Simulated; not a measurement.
Input (r2SCAN/def2-TZVP):

Input:
```yaml
crystal:
  periodic: [false, false, false]
  atoms:
    - {symbol: K, position_ang: [-0.00000000, -0.00000000, -1.98622517]}
    - {symbol: K, position_ang: [0.00000000, 0.00000000, 1.98622517]}
basis:
  gaussian:
    orbitals: def2-TZVP
hamiltonian:
  xc: {name: r2SCAN}
relax: {f_tol: 0.003, max_steps: 100}
```

End of the output:

```
mean field evaluation 32: about -32646.9986 eV, gradient 1.1e-5 eV
mean field -32646.99859913 eV, -1199.7550695877 hartree, gradient 1.9e-5 eV, S^2 0.000000; 0 other end points of the search recorded, 0 dependent functions left out
the calculation of the forces begins
reference -32646.99861323 eV, -1199.7550701057 hartree; 19, 19 occupied and 47, 47 virtual orbitals, 650 factors
relax step   4: F+E_penalty+E_count = -32646.99859913 eV  Δ(F+E_penalty+E_count) = -1.143e-5 eV  max|allowed force component| = 2.364e-4 eV/Å  Δτ_max = 0.0034 Å  (20 SCF iters, accepted)
integrals: 0.03 GiB planned
650 factors; their error is unknown
mean field: 0.16 GiB planned
mean field -32646.99859913 eV, -1199.7550695877 hartree, gradient 1.9e-5 eV, S^2 0.000000; 1 other end points of the search recorded, 0 dependent functions left out
the calculation of the forces begins
reference -32646.99861323 eV, -1199.7550701057 hartree; 19, 19 occupied and 47, 47 virtual orbitals, 650 factors
Total energy: -32646.99861323 eV, -1199.7550701057 hartree
Atom 0 at     0.000000     0.000000    -2.039310 Å, force     0.000000     0.000000     0.000236 eV/Å
Atom 1 at    -0.000000    -0.000000     2.039310 Å, force     0.000000     0.000000    -0.000236 eV/Å
Dipole moment:    -0.000000    -0.000000     0.000000 e Å
```
